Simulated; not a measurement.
Two isomers of C2H4OSe: A = `CC(=O)[SeH]`, B = `[SeH]C1CO1`.

Isolated molecules relaxed with PBE0-D4/def2-TZVP; ΔE leaves out vibrations. CCSD(T)/CBS is the MP2 limit (def2-TZVPP, def2-QZVPP) plus CCSD(T) − MP2 in def2-TZVPP, frozen cores. DFT in def2-TZVPP. B3LYP here is the variant with VWN-RPA as its local correlation; programs differ in this. For Se outer-core shells are correlated without core-valence functions, which leaves a few kJ/mol of doubt a bond. Scalar relativity is left out up to krypton. Each species was taken in one conformer, which may not be the lowest.

(1) Which is lower in electronic energy at CCSD(T)/CBS, and by how much? (An estimate is asked.)

(2) Give E(B) − E(A) in kJ/mol with B3LYP-D4, B2PLYP, LDA (SPW92), CCSD/def2-TZVPP, PBE0-D4, PBE-D4, r2SCAN-D4. (Best estimate.)

(3) Does the order hold for the free energy at 298.15 K (harmonic terms from PBE0-D4)? (Best estimate.)

Largest T1 diagnostic: 0.014.

Answers

(1) Computed: A, by 150.3 kJ/mol.

(2) The calculation gave: B3LYP-D4 163.2, B2PLYP 159.4, LDA (SPW92) 144.4, CCSD/def2-TZVPP 147.2, PBE0-D4 146.4, PBE-D4 154.5, r2SCAN-D4 159.1. None reverses the order clearly.

(3) The program gave: Yes: G(B) − G(A) = +154.0 kJ/mol, for one conformer each.

From PBE to PBE0 (25 % exact exchange), in def2-TZVPP and without D4, E(B) − E(A) moves by −8.1 kJ/mol. At CCSD(T), def2-SVP lies +10.2 kJ/mol from the extrapolated value and def2-TZVPP −0.6 kJ/mol.

Wall-clock times of runs on species here (8 atoms): PBE-D4/def2-TZVPP single point (2 runs), 1.3 to 3.1 s each; r2SCAN-D4/def2-TZVPP single point (2 runs), 2.4 to 6 s each; MP2/def2-QZVPP single point (2 runs), 11 to 27 s each; PBE0-D4/def2-TZVP vibrational analysis (2 runs), 60 s to 2.4 min each. They ran on 2 threads of AMD EPYC 9R45 or Arm Neoverse V1. The hosts were shared, and the program was a development build.
